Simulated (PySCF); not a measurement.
A small calculation by hand: chemical shift, span and skew from a shielding tensor

Al2(mu-H)2(F)4 (Al₂F₄H₂), SMILES [AlH]([F])[F].[F][AlH][F] (of the two monomers; the molecule is their bridged dimer), neutral, multiplicity 1. Atoms are numbered in the order given.

```xyz
8

Al     0.0000     0.0000     1.2694
Al     0.0000     0.0000    -1.2694
H      1.1712     0.0000     0.0000
F      0.0000     1.4561     2.0517
F      0.0000    -1.4561     2.0517
H     -1.1712     0.0000     0.0000
F      0.0000     1.4561    -2.0517
F      0.0000    -1.4561    -2.0517
```
Charge 0, spin multiplicity 1.

Geometry optimised at B3LYP-D3(BJ)/def2-SVP. The isomer is the one that the SMILES or the coordinates give; other isomers of the formula were not compared.

GIAO shieldings from PBE/pcSseg-1 (PySCF), non-relativistic, no solvent. The symmetric part of the tensor of F4 has the principal values 277.1, 354.8, 458.5 ppm. The same nucleus in CFCl3 has σ = 133.6 ppm at this level (PySCF, at its B3LYP-D3(BJ)/def2-TZVP geometry).

Problem. Work out the isotropic shielding, the ¹⁹F shift against CFCl3, the span and the skew.

Solution. 
σ(iso) = (σ11 + σ22 + σ33)/3 = 363.5 ppm. δ = σ(ref) − σ(iso) = 133.6 − (363.5) = -229.9 ppm.
Span Ω = σ33 − σ11 = 181.4 ppm. Skew κ = 3(σ(iso) − σ22)/Ω = 0.14. Tumbling in solution averages the tensor to δ; in a static solid the shielding alone would spread this spin-1/2 line over Ω.
